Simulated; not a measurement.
**Nudged elastic band run: AsBF2H4**

input.yaml

```yaml
crystal:
  periodic: [false, false, false]
  atoms:
    - { symbol: B, position_ang: [-1.360026, -1.228245, -0.935287] }
    - { symbol: H, position_ang: [-0.526697, -1.995771, -1.331926] }
    - { symbol: F, position_ang: [-1.426955, -0.899767, 0.338607] }
    - { symbol: F, position_ang: [-2.234549, -0.69282, -1.757854] }
    - { symbol: H, position_ang: [1.026438, 0.954902, -0.288751] }
    - { symbol: As, position_ang: [0.868628, 1.520881, 1.125673] }
    - { symbol: H, position_ang: [1.374292, 0.222947, 1.757599] }
    - { symbol: H, position_ang: [2.278869, 2.117773, 1.09194] }
basis:
  gaussian: { orbitals: def2-SVP }
hamiltonian:
  xc: b3lyp
neb:
  order_check: false
  images: 9
  f_tol: 0.03
  max_iterations: 60
  final_atoms:
    - { symbol: B, position_ang: [-1.17421467, 0.09802044, 0.20219001] }
    - { symbol: H, position_ang: [1.07947233, -1.60962621, -1.79745508] }
    - { symbol: F, position_ang: [-1.5595187, -1.08542971, 0.64293841] }
    - { symbol: F, position_ang: [-1.68473755, 0.5102379, -0.94357538] }
    - { symbol: H, position_ang: [1.46732828, -1.1943178, -1.29126382] }
    - { symbol: As, position_ang: [0.02818942, 1.31741498, 1.3335364] }
    - { symbol: H, position_ang: [0.98310244, 0.19109551, 1.71411317] }
    - { symbol: H, position_ang: [0.86037846, 1.77250488, 0.1395173] }
  initial_path:
    images:
      - { positions_ang: [[-1.360026, -1.228245, -0.935287], [-0.526697, -1.995771, -1.331926], [-1.426955, -0.899767, 0.338607], [-2.234549, -0.69282, -1.757854], [1.026438, 0.954902, -0.288751], [0.868628, 1.520881, 1.125673], [1.374292, 0.222947, 1.757599], [2.278869, 2.117773, 1.09194]] }
      - { positions_ang: [[-1.25713831, -1.05422425, -0.81666032], [-0.34665117, -1.8054011, -1.25196932], [-1.42615939, -0.98189853, 0.34977764], [-2.08454302, -0.52524684, -1.68638893], [0.91109732, 0.70810397, -0.29441757], [0.76002789, 1.46404859, 1.09249397], [1.32747707, 0.21320291, 1.73835354], [2.11588961, 1.98131527, 0.86881199]] }
      - { positions_ang: [[-1.15425062, -0.88020351, -0.69803365], [-0.16660533, -1.61503121, -1.17201264], [-1.42536377, -1.06403007, 0.36094829], [-1.93453704, -0.35767368, -1.61492386], [0.79575664, 0.46130593, -0.30008415], [0.65142777, 1.40721618, 1.05931495], [1.28066215, 0.20345881, 1.71910809], [1.95291021, 1.84485754, 0.64568398]] }
      - { positions_ang: [[-1.05136294, -0.70618276, -0.57940697], [0.0134405, -1.42466131, -1.09205597], [-1.42456816, -1.1461616, 0.37211893], [-1.78453107, -0.19010052, -1.54345879], [0.68041596, 0.2145079, -0.30575072], [0.54282766, 1.35038377, 1.02613592], [1.23384722, 0.19371472, 1.69986263], [1.78993082, 1.70839981, 0.42255597]] }
      - { positions_ang: [[-0.94847525, -0.53216202, -0.4607803], [0.19348633, -1.23429141, -1.01209929], [-1.42377254, -1.22829314, 0.38328958], [-1.63452509, -0.02252736, -1.47199372], [0.56507528, -0.03229014, -0.3114173], [0.43422755, 1.29355136, 0.99295689], [1.18703229, 0.18397062, 1.68061717], [1.62695142, 1.57194208, 0.19942796]] }
      - { positions_ang: [[-0.84558756, -0.35814127, -0.34215362], [0.37353217, -1.04392152, -0.93214261], [-1.42297693, -1.31042467, 0.39446022], [-1.48451911, 0.1450458, -1.40052865], [0.4497346, -0.27908817, -0.31708387], [0.32562744, 1.23671894, 0.95977786], [1.14021737, 0.17422653, 1.66137171], [1.46397203, 1.43548435, -0.02370005]] }
      - { positions_ang: [[-0.91131298, -0.26690893, -0.2332849], [0.5147202, -1.15706246, -1.10520511], [-1.45028528, -1.26542568, 0.44415586], [-1.5245628, 0.21808422, -1.30913799], [0.65325333, -0.4621341, -0.51191986], [0.26613983, 1.25285815, 1.03452957], [1.10879438, 0.17760032, 1.67192001], [1.34325332, 1.50288846, 0.00894342]] }
      - { positions_ang: [[-0.9770384, -0.17567658, -0.12441617], [0.65590823, -1.27020339, -1.2782676], [-1.47759364, -1.22042669, 0.4938515], [-1.56460649, 0.29112264, -1.21774734], [0.85677207, -0.64518002, -0.70675585], [0.20665223, 1.26899736, 1.10928128], [1.0773714, 0.18097412, 1.6824683], [1.2225346, 1.57029257, 0.04158689]] }
      - { positions_ang: [[-1.04276383, -0.08444424, -0.01554744], [0.79709626, -1.38334433, -1.45133009], [-1.50490199, -1.1754277, 0.54354713], [-1.60465017, 0.36416106, -1.12635669], [1.06029081, -0.82822595, -0.90159184], [0.14716462, 1.28513657, 1.18403298], [1.04594841, 0.18434792, 1.69301659], [1.10181589, 1.63769667, 0.07423036]] }
      - { positions_ang: [[-1.10848925, 0.0067881, 0.09332128], [0.9382843, -1.49648527, -1.62439259], [-1.53221034, -1.13042871, 0.59324277], [-1.64469386, 0.43719948, -1.03496603], [1.26380954, -1.01127188, -1.09642783], [0.08767702, 1.30127577, 1.25878469], [1.01452543, 0.18772172, 1.70356488], [0.98109717, 1.70510078, 0.10687383]] }
      - { positions_ang: [[-1.17421467, 0.09802044, 0.20219001], [1.07947233, -1.60962621, -1.79745508], [-1.5595187, -1.08542971, 0.64293841], [-1.68473755, 0.5102379, -0.94357538], [1.46732828, -1.1943178, -1.29126382], [0.02818942, 1.31741498, 1.3335364], [0.98310244, 0.19109551, 1.71411317], [0.86037846, 1.77250488, 0.1395173]] }
```

Command:

```bash
$ dft run input.yaml --threads 2 --pin off --max-ram 3072MiB --backend cpu --events-out ev --progress --plain --runs-dir out
```

Output, in part (warnings, iteration lines, the closing report on the highest movable image, with atoms numbered from 0):

```
NEB end point (image 0): max|allowed force component| = 2.935e-2 eV/Å (the criterion of neb.relax_end_points is 1.000e-2)
NEB end point (image 10): max|allowed force component| = 2.765e-2 eV/Å (the criterion of neb.relax_end_points is 1.000e-2)
NEB iter   1: max|band force component| = 1.787e1 eV/Å  barrier→ = 2.9716 eV  barrier← = 2.6812 eV  Δτ_max = 0.2000 Å  (269 SCF iters)
NEB iter   2: max|band force component| = 4.577e0 eV/Å  barrier→ = 1.8020 eV  barrier← = 1.5116 eV  Δτ_max = 0.2000 Å  (297 SCF iters)
NEB iter   3: max|band force component| = 5.095e0 eV/Å  barrier→ = 1.8011 eV  barrier← = 1.5107 eV  Δτ_max = 0.1029 Å  (276 SCF iters)
NEB iter   4: max|band force component| = 5.140e0 eV/Å  barrier→ = 1.5240 eV  barrier← = 1.2336 eV  Δτ_max = 0.0502 Å  (253 SCF iters)
NEB iter   5: max|band force component| = 1.815e0 eV/Å  barrier→ = 1.3797 eV  barrier← = 1.0893 eV  Δτ_max = 0.0505 Å  (253 SCF iters)
NEB iter   6: max|band force component| = 1.160e0 eV/Å  barrier→ = 1.3854 eV  barrier← = 1.0951 eV  Δτ_max = 0.0504 Å  (253 SCF iters)
NEB iter   7: max|band force component| = 8.281e-1 eV/Å  barrier→ = 1.4561 eV  barrier← = 1.1658 eV  CI = image 6  Δτ_max = 0.1029 Å  (258 SCF iters)
NEB iter   8: max|band force component| = 9.856e-1 eV/Å  barrier→ = 1.6550 eV  barrier← = 1.3646 eV  CI = image 6  Δτ_max = 0.0501 Å  (251 SCF iters)
NEB iter   9: max|band force component| = 8.516e-1 eV/Å  barrier→ = 1.6794 eV  barrier← = 1.3891 eV  CI = image 6  Δτ_max = 0.0509 Å  (259 SCF iters)
NEB iter  10: max|band force component| = 1.089e0 eV/Å  barrier→ = 1.6964 eV  barrier← = 1.4060 eV  CI = image 6  Δτ_max = 0.0251 Å  (249 SCF iters)
NEB iter  11: max|band force component| = 5.375e-1 eV/Å  barrier→ = 1.6877 eV  barrier← = 1.3973 eV  CI = image 6  Δτ_max = 0.0250 Å  (249 SCF iters)
NEB iter  12: max|band force component| = 4.118e-1 eV/Å  barrier→ = 1.6843 eV  barrier← = 1.3940 eV  CI = image 6  Δτ_max = 0.0250 Å  (260 SCF iters)
NEB iter  13: max|band force component| = 3.079e-1 eV/Å  barrier→ = 1.6828 eV  barrier← = 1.3924 eV  CI = image 6  Δτ_max = 0.0250 Å  (248 SCF iters)
NEB iter  14: max|band force component| = 1.087e-1 eV/Å  barrier→ = 1.6813 eV  barrier← = 1.3910 eV  CI = image 6  Δτ_max = 0.0500 Å  (250 SCF iters)
NEB iter  15: max|band force component| = 5.322e-1 eV/Å  barrier→ = 1.6795 eV  barrier← = 1.3892 eV  CI = image 6  Δτ_max = 0.0250 Å  (251 SCF iters)
NEB iter  16: max|band force component| = 3.697e-1 eV/Å  barrier→ = 1.6783 eV  barrier← = 1.3879 eV  CI = image 6  Δτ_max = 0.0251 Å  (258 SCF iters)
NEB iter  17: max|band force component| = 4.110e-1 eV/Å  barrier→ = 1.6773 eV  barrier← = 1.3869 eV  CI = image 6  Δτ_max = 0.0125 Å  (257 SCF iters)
NEB iter  18: max|band force component| = 1.235e-1 eV/Å  barrier→ = 1.6769 eV  barrier← = 1.3866 eV  CI = image 6  Δτ_max = 0.0250 Å  (264 SCF iters)
NEB iter  19: max|band force component| = 1.137e-1 eV/Å  barrier→ = 1.6766 eV  barrier← = 1.3863 eV  CI = image 6  Δτ_max = 0.0250 Å  (262 SCF iters)
NEB iter  20: max|band force component| = 6.495e-2 eV/Å  barrier→ = 1.6765 eV  barrier← = 1.3861 eV  CI = image 6  Δτ_max = 0.0250 Å  (250 SCF iters)
NEB iter  21: max|band force component| = 9.644e-2 eV/Å  barrier→ = 1.6764 eV  barrier← = 1.3861 eV  CI = image 6  Δτ_max = 0.0125 Å  (229 SCF iters)
NEB iter  22: max|band force component| = 7.846e-2 eV/Å  barrier→ = 1.6764 eV  barrier← = 1.3861 eV  CI = image 6  Δτ_max = 0.0063 Å  (219 SCF iters)
NEB iter  23: max|band force component| = 4.570e-2 eV/Å  barrier→ = 1.6764 eV  barrier← = 1.3860 eV  CI = image 6  Δτ_max = 0.0063 Å  (202 SCF iters)
NEB iter  24: max|band force component| = 7.734e-2 eV/Å  barrier→ = 1.6764 eV  barrier← = 1.3860 eV  CI = image 6  Δτ_max = 0.0031 Å  (192 SCF iters)
NEB iter  25: max|band force component| = 3.390e-2 eV/Å  barrier→ = 1.6764 eV  barrier← = 1.3860 eV  CI = image 6  Δτ_max = 0.0031 Å  (178 SCF iters)
NEB iter  26: max|band force component| = 2.464e-2 eV/Å  barrier→ = 1.6764 eV  barrier← = 1.3860 eV  CI = image 6  Δτ_max = 0.0000 Å  (407 SCF iters)
Total energy: -67006.62055682 eV, -2462.4478867444 hartree
Atom 0 at    -0.757815    -0.427124    -0.395581 Å, force     0.002178     0.000317     0.000803 eV/Å
Atom 1 at     0.237310    -1.146357    -0.991491 Å, force    -0.000354    -0.000305    -0.000154 eV/Å
Atom 2 at    -1.450617    -1.268867     0.399344 Å, force    -0.000716    -0.000894     0.000714 eV/Å
Atom 3 at    -1.396844     0.264527    -1.361831 Å, force    -0.000514     0.000905    -0.001171 eV/Å
Atom 4 at     0.549417    -0.388406    -0.321770 Å, force    -0.000297     0.000172     0.000100 eV/Å
Atom 5 at     0.248140     1.097171     0.962510 Å, force     0.000109    -0.000361    -0.000302 eV/Å
Atom 6 at     1.258221     0.207162     1.690283 Å, force    -0.000085     0.000173    -0.000146 eV/Å
Atom 7 at     1.312189     1.661794     0.018538 Å, force    -0.000321    -0.000008     0.000156 eV/Å
Dipole moment:     0.513084     0.017659     0.031163 e Å
```

The forces met the threshold. A vibrational analysis at the climbing image gives one clearly imaginary mode, 1028i cm⁻¹: a first-order saddle point. The orbitals stay closed-shell, which can raise the energy where a bond breaks towards radicals; this wasn't checked here.

Final band (atoms are numbered from 1 in the order of the input):

```
image  path coordinate (Å)  energy (kcal/mol)  B1–H2 (Å)  H5–As6 (Å)  B1–As6 (Å)
    0                 0.00                0.0       1.20        1.53        4.10
    1                 0.62                0.1       1.20        1.53        3.91
    2                 1.25                0.4       1.20        1.53        3.79
    3                 1.87                1.1       1.20        1.53        3.51
    4                 2.50                4.4       1.20        1.53        3.12
    5                 3.12               15.4       1.21        1.58        2.66
    6                 3.75               38.7       1.36        1.99        2.28
    7                 4.37               19.3       1.90        2.50        2.10
    8                 4.98                9.6       2.44        2.98        2.06
    9                 5.60                7.1       2.92        3.48        2.05
   10                 6.22                6.7       3.46        3.91        2.05
```

The run took 8.3 min on 2 threads of Arm Neoverse V1, on a shared host, peak memory 0.23 GiB.
